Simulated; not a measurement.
The mendelevium ion Md66+, configuration [Ar] 3d10 4s2 4p5.

Calculated with a radial shooting solver on a logarithmic mesh with Libxc functionals: Dirac Kohn-Sham, BLYP, spin-unpolarised, spherical densities, finite nucleus; open shells fill j = l - 1/2 first; Fermi nuclear charge, rms radius 5.89 fm (estimated from 0.836 A^(1/3) + 0.57 fm).

Energy parts (hartree):
| part | energy |
|---|---|
| total | -31999.2816 |
| kinetic | 42546.2794 |
| electron-nucleus | -79292.6772 |
| Hartree | 5150.0781 |
| exchange-correlation | -402.9619 |

Orbitals (lengths in bohr, moments of r in powers of bohr; r(max) is where P^2 peaks):
[
 {"orbital": "1s1/2", "occ.": "2", "eigenvalue (hartree)": "-5511.281", "<r^2>": "0.0001990", "<1/r>": "146.4", "r(max)": "0.006778", "small-component weight": "1.59e-01"},
 {"orbital": "2s1/2", "occ.": "2", "eigenvalue (hartree)": "-1190.957", "<r^2>": "0.002874", "<1/r>": "37.95", "r(max)": "0.04181", "small-component weight": "3.83e-02"},
 {"orbital": "2p1/2", "occ.": "2", "eigenvalue (hartree)": "-1159.377", "<r^2>": "0.001928", "<1/r>": "38.03", "r(max)": "0.02889", "small-component weight": "3.86e-02"},
 {"orbital": "2p3/2", "occ.": "4", "eigenvalue (hartree)": "-932.4624", "<r^2>": "0.003074", "<1/r>": "25.46", "r(max)": "0.03905", "small-component weight": "3.12e-02"},
 {"orbital": "3s1/2", "occ.": "2", "eigenvalue (hartree)": "-415.8949", "<r^2>": "0.01820", "<1/r>": "13.86", "r(max)": "0.1179", "small-component weight": "1.37e-02"},
 {"orbital": "3p1/2", "occ.": "2", "eigenvalue (hartree)": "-401.6333", "<r^2>": "0.01610", "<1/r>": "13.78", "r(max)": "0.1083", "small-component weight": "1.37e-02"},
 {"orbital": "3p3/2", "occ.": "4", "eigenvalue (hartree)": "-346.1356", "<r^2>": "0.02160", "<1/r>": "10.44", "r(max)": "0.1276", "small-component weight": "1.16e-02"},
 {"orbital": "3d3/2", "occ.": "4", "eigenvalue (hartree)": "-324.5607", "<r^2>": "0.01589", "<1/r>": "10.32", "r(max)": "0.09711", "small-component weight": "1.14e-02"},
 {"orbital": "3d5/2", "occ.": "6", "eigenvalue (hartree)": "-313.8102", "<r^2>": "0.01731", "<1/r>": "9.716", "r(max)": "0.1021", "small-component weight": "1.09e-02"},
 {"orbital": "4s1/2", "occ.": "2", "eigenvalue (hartree)": "-200.8794", "<r^2>": "0.07109", "<1/r>": "6.591", "r(max)": "0.2492", "small-component weight": "6.25e-03"},
 {"orbital": "4p1/2", "occ.": "2", "eigenvalue (hartree)": "-194.4509", "<r^2>": "0.06848", "<1/r>": "6.518", "r(max)": "0.2429", "small-component weight": "6.17e-03"},
 {"orbital": "4p3/2", "occ.": "3", "eigenvalue (hartree)": "-175.2473", "<r^2>": "0.08451", "<1/r>": "5.344", "r(max)": "0.2728", "small-component weight": "5.49e-03"},
 {"orbital": "4d3/2", "occ.": "0", "eigenvalue (hartree)": "-165.7724", "<r^2>": "0.07683", "<1/r>": "5.224", "r(max)": "0.2551", "small-component weight": "5.30e-03"},
 {"orbital": "4d5/2", "occ.": "0", "eigenvalue (hartree)": "-161.9772", "<r^2>": "0.08099", "<1/r>": "5.008", "r(max)": "0.2627", "small-component weight": "5.14e-03"},
 {"orbital": "5s1/2", "occ.": "0", "eigenvalue (hartree)": "-118.0438", "<r^2>": "0.2032", "<1/r>": "3.779", "r(max)": "0.4403", "small-component weight": "3.47e-03"}
]

The highest occupied level is 4p3/2 at -4768.7 eV. Summed over all electrons, <r^2> = 0.8774 bohr^2, which gives a Langevin (diamagnetic) susceptibility term of -0.695 x 10^-6 cm^3/mol. The density falls to 0.001 e/bohr^3 at r = 0.71 bohr.

The calculation behind this needed 0.09 s on one thread (processor not recorded).
